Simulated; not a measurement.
Consider the ligand exchange at a Zn–N bond: `C[N](C)[Zn][Cl]` + `O[SiH3]` → `[SiH3][O][Zn][Cl]` + `CNC`.

Program: an electronic-structure code. Geometries: PBE0-D4/def2-TZVP. ΔE: electronic, gas phase. CCSD(T)/CBS adds triple-zeta CCSD(T) − MP2 to the extrapolated MP2 energy (def2 sets, frozen cores). Functionals use def2-TZVPP. Scalar relativity is left out up to krypton. Each species was taken in one conformer, which may not be the lowest.

`C[N](C)[Zn][Cl]`:

```xyz
11

C    -0.140    1.334   -0.087
N     0.142   -0.076   -0.092
C    -0.807   -0.836    0.676
Zn    1.540   -0.810   -0.958
Cl    3.162   -1.663   -1.966
H    -0.124    1.750    0.933
H    -1.134    1.553   -0.508
H     0.592    1.893   -0.676
H    -0.823   -0.522    1.732
H    -0.576   -1.904    0.658
H    -1.832   -0.717    0.289
```

`O[SiH3]`:

```xyz
6

O    -1.088   -0.011   -0.677
Si    0.240    0.123    0.289
H    -1.057   -0.644   -1.395
H     0.554   -1.162    0.974
H    -0.092    1.160    1.293
H     1.443    0.535   -0.485
```

`[SiH3][O][Zn][Cl]`:

```xyz
7

Si   -0.107   -1.026    0.641
O     0.634    0.199   -0.131
Zn    0.363    1.670   -1.045
Cl    0.131    3.423   -2.135
H    -0.981   -1.801   -0.287
H    -0.961   -0.526    1.756
H     0.923   -1.940    1.200
```

`CNC`:

Z-matrix (Å, degrees):
```
C
N 1 1.445
H 1 1.094 2 109.4
H 1 1.092 2 110.0 3 117.9
H 1 1.104 2 114.0 3 -120.2
C 2 1.445 1 112.8 3 65.3
H 2 1.011 1 109.8 3 -171.9
H 6 1.104 2 114.0 1 54.9
H 6 1.094 2 109.4 1 -65.3
H 6 1.092 2 110.0 1 176.8
```

```json
{"level": "BLYP-D4", "ΔE (kJ/mol)": "-45.4"}
{"level": "r2SCAN0-D4", "ΔE (kJ/mol)": "-53.0"}
{"level": "r2SCANh", "ΔE (kJ/mol)": "-51.5"}
{"level": "SCS-MP2/def2-QZVPP", "ΔE (kJ/mol)": "-56.5"}
```

Task: What does CCSD(T)/CBS give? (An estimate is asked.)

Result: the program gave: -54.8 kJ/mol. The listed levels differ from it by 9.4, 1.8, 3.3, -1.7 kJ/mol.

Largest T1 diagnostic among the species: 0.015.

At CCSD(T), def2-SVP lies −11.3 kJ/mol from the extrapolated value and def2-TZVPP +2.1 kJ/mol. Leaving LDA and LC-ωPBE aside and taking each functional with its dispersion term where it has one, the values, not all of them listed here, spread over 17.1 kJ/mol, from BHLYP-D4 to revPBE-D4. LDA lies +9.4 kJ/mol from PBE without D4.

Wall-clock times of runs on species here (6 to 11 atoms): CCSD(T)/def2-SVP single point (2 runs), 0.4 to 1.4 s each on 2 threads; revPBE-D4/def2-TZVPP single point (4 runs), 0.8 to 1.8 s each on 2 to 8 threads; BHLYP-D4/def2-TZVPP single point (4 runs), 1 to 3.2 s each on 2 to 8 threads; r2SCAN0-D4/def2-TZVPP single point (4 runs), 1.9 to 5.5 s each on 2 to 8 threads; CCSD(T)/def2-TZVPP single point (2 runs), 5.5 to 26 s each on 2 threads; PBE0-D4/def2-TZVP vibrational analysis (4 runs), 22 s to 1.9 min each on 2 to 8 threads. They ran on Arm Neoverse V1 or Arm Neoverse V2 (where recorded). Some hosts were shared, and the program was a development build.
